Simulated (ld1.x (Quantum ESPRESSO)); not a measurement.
# BLYP TM dataset for Ni, scalar-relativistic all-electron reference.

* Element: nickel (Ni)
* Generator: ld1.x (Quantum ESPRESSO) 7.5
* Type: norm-conserving Troullier–Martins (Kleinman–Bylander form)
* Functional: BLYP
* Relativity: scalar-relativistic
* Frozen core: [Ne]
* Valence charge: 18
* Reference configuration: 3s2 3p6 3d8 4s1 4p0 (charge +1)
* Partial waves: 3p (bound): rc 0.95 bohr; 3d (bound): rc 1.45 bohr; 3s (bound): rc 0.70 bohr
* Local potential: the s channel
* Core correction: a·sin(br)/r model core inside 0.40 bohr

Occupied shells without a wave of their own: 4s. They enter only through the test configuration that unscreens the potential, and ld1.x also counts them in the model core charge.

(1) Estimate the cutoffs (Ry, on a coarse ladder) from which the occupation-weighted sum of valence levels, in a spherical-Bessel basis at the reference potential, stays within 10 and 1 mRy of its value at 400 Ry.

(2) Does the potential have ghost states?

(3) Which valence shell sets the plane-wave cutoff?

(4) Tests: 3s2 3p6 3d8 4s2 4p0; 3s2 3p6 3d8 4s0 4p0; 3s2 3p6 3d7 4s0 4p0; 3s2 3p6 3d8.5 4s1.5 4p0; 3s2 3p6 3d8 4s1 4p1; 3s2 3p6 3d7 4s2 4p1; 3s1 3p6 3d8 4s2 4p0. Which has the largest error in its energy relative to the reference configuration, and how large is it?

## Answers

(1) 260 Ry and over 300 Ry.

(2) No extra level below or beside the all-electron valence levels (p, d, s, f tested).

(3) 3s: its level needs 300 Ry to come within 1 mRy, against 230 Ry for 4s.

(4) 3s2 3p6 3d7 4s0 4p0, with -319 meV (all-electron minus pseudo) on +55.02 eV.

ld1.x takes every shell without a wave as core, so the model core holds the 4s electrons as well and exchange and correlation see them twice. This cancels in the reference configuration, but the file is broken for other ones, and its errors say nothing about a proper core correction.

Cost: the run behind this took 1.9 s (wall time) on one thread (processor not recorded).
